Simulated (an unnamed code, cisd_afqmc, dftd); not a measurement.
Species: B$_{2}$, charge 0, triplet. B2 (SMILES [B][B], triplet).
B3LYP-D3(BJ)/def2-TZVP minimum from the unnamed code:
```
B
B 1 1.5680
```
Charge 0, spin multiplicity 3.

Wanted: enthalpy of formation at 298 K (by atomisation, with harmonic B3LYP-D3(BJ) thermal terms and the atoms' measured values of the G2/97 table; no spin-orbit terms), in kcal/mol. Radicals and triplets start from unrestricted determinants; spin-orbit coupling is neglected. Cores are frozen in correlated methods. No relativity. The Monte Carlo rows (phaseless AFQMC, CISD trial, step 0.005/hartree) carry one-sigma bars that omit the constraint's bias. Outlying blocks are dropped, and bars are widened where a walk drifts. Over all cases where full CI ran beside it in this data, AFQMC minus full CI had a median of +0.1 mEh and passed +0.4 mEh in a tenth of the cases. CBS(X,Y): correlation extrapolated as X^-3, Hartree-Fock from the larger set (Q,5: extrapolated as (X+1)exp(-9√X)). A bracket is a step between two methods taken in the basis named. Double hybrids freeze cores in their MP2 part. Full CI freezes restricted core orbitals, also for open shells; the composite that ends in it estimates full CI at the basis-set limit. The UHF reference of B2 ([B][B], triplet) is spin-contaminated (<S^2> up to 0.91 over the pure value in the sets run).

```csv
level,program,enthalpy of formation at 298 K (kcal/mol),difference against the last row
r2SCAN-D4/def2-TZVPD,unnamed code + dftd4,194.6,-14.4
B3LYP-D3(BJ)/def2-TZVPD,unnamed code + dftd3,209.4,0.4
PBE0/def2-TZVPD,unnamed code,201.1,-7.9
r2SCANh-D4/def2-TZVPD,unnamed code + dftd4,196.6,-12.4
wB97X-V/def2-TZVPD,unnamed code,216.7,7.7
B2GP-PLYP-D4/def2-TZVPD,unnamed code + dftd4,214.5,5.5
MP2/cc-pVTZ,unnamed code,214.9,5.9
"MP2/CBS(cc-pVQZ,cc-pV5Z)",unnamed code,213.5,4.5
CCSD/cc-pVDZ,unnamed code,225.3,16.3
CCSD(T)/cc-pVQZ,unnamed code,214.7,5.7
"CCSD(T)/CBS(cc-pVTZ,cc-pVQZ)",unnamed code,213.8,4.8
AFQMC/CISD/cc-pVDZ,cisd_afqmc,221.0 ± 0.2,12.0
FCI/cc-pVDZ,unnamed code,216.8,7.8
"CCSD(T)/CBS(cc-pVQZ,cc-pV5Z) + [CCSDT(Q) - CCSD(T)]/cc-pVQZ + [FCI - CCSDT(Q)]/cc-pVDZ",unnamed code,209.0,0.0
"CCSD(T)/CBS(cc-pVQZ,cc-pV5Z) + [CCSDT(Q) - CCSD(T)]/cc-pV5Z + [FCI - CCSDT(Q)]/cc-pVDZ",unnamed code,209.0,0.0
```
